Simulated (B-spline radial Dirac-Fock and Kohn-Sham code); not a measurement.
# Md²⁷⁺: scattering cross sections and density moments

System: Md²⁷⁺ in the configuration [Xe] 4f14 5d6.

These are calculated numbers from a radial B-spline solver; the model is Dirac-Fock orbitals of the configuration average with a finite nucleus.

| Quantity | Value |
| --- | --- |
| Sum of ⟨r⟩ | 20.71 bohr |
| Sum of ⟨r²⟩ | 9.444 bohr² |
| Sum of ⟨1/r⟩ | 911.68 per bohr |
| Langevin diamagnetic susceptibility | -7.48 × 10⁻⁶ cm³/mol |
| Lamb shielding (α²/3)Σ⟨1/r⟩ | 16180 ppm |

Coherent scattering is the Thomson cross section weighted by f₀², without anomalous dispersion; incoherent scattering is Klein-Nishina weighted by S. The Lamb formula is the non-relativistic shielding expression. Electron correlation is left out. A dash stands where the photon energy is too low for the impulse approximation behind that column.

| hν (keV) | coherent (b) | incoherent (b) | incoherent per electron (b) |
| --- | --- | --- | --- |
| 1 | 3621 | – | – |
| 2 | 3556 | – | – |
| 8.0478 | 2630 | 5.172 | 0.0699 |
| 10 | 2304 | 6.858 | 0.0927 |
| 20 | 1227 | 13.99 | 0.189 |
| 30 | 744.9 | 18.55 | 0.251 |
| 200 | 37.94 | 26.42 | 0.357 |
| 1000 | 1.932 | 15.34 | 0.207 |

Incoherent scattering overtakes coherent scattering between 200 and 1000 keV.
